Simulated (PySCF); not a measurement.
Cu(NCMe)(NH2), C2H5CuN2 (singlet state).
Cartesian coordinates in Å at the PBE0-D3(BJ)/def2-SVP level; atoms count from 1:
```
atom  x, y, z in Å
Cu1    0.014    0.129   -1.743
N2    -0.002    0.083    0.100
C3     0.001    0.031    1.255
C4     0.004   -0.040    2.701
H5    -0.017    0.971    3.132
H6     0.909   -0.560    3.049
H7    -0.880   -0.594    3.051
N8     0.033    0.267   -3.557
H9     0.840   -0.190   -3.987
H10   -0.777   -0.174   -3.997
```

Method: delta-SCF UKS SCAN, pcX-2 on the ionised atom (unc-x2c-TZVPall on a metal), pcseg-1 elsewhere, spin-free X2C (PySCF). Binding energies are ΔSCF values: E(core-ionised, relaxed orbitals) − E(ground state) at a fixed geometry, referred to the vacuum level.

One binding energy is withheld.

| atom(s) | bonded to | level | binding energy (eV) |
| --- | --- | --- | --- |
| C4 | C and 3 H | C 1s | 293.00 |
| N8 | 2 H and Cu | N 1s | ? |
| Cu1 | 2 N | Cu 2p3/2 | 937.32 |

(1) What is the N 1s binding energy of N8?

(2) Which photon wavelength matches the Cu 2p3/2 of Cu1 threshold?

Answers

(1) 402.19 eV (nitrogen bonded to Cu and 2 H).

(2) λ = hc/E = 12398.42 eV Å / 937.32 eV = 13.228 Å.

The list is incomplete; no value stands for C 1s of C3 or N 1s of N2 (atom 2) (hole states with ⟨S²⟩ of 1 or more are left out). For 2p shells one spin-free hole was relaxed; a mean-field spin–orbit operator and the ground-state splitting of the three 2p orbitals were then diagonalised within the shell. The shell's mean is (2 × 2p3/2 + 2p1/2)/3, and the degeneracies 2j + 1 give areas of 2:1. 2p1/2 minus 2p3/2 (ligand field included): Cu 20.65 eV. Satellites of the metal's 2p lines aren't described. Geometry: PBE0-D3(BJ)/def2-SVP; no solvent, vibrations or thermal averaging. Metal 2p energies of this one-determinant scheme are less reliable than its 1s energies.

Run time: the PySCF run behind this (10 atoms in its input) took 83 s of wall time on one thread of Arm Neoverse N1, with a peak memory of 0.49 GiB. The host was shared with other jobs, which can slow a run.
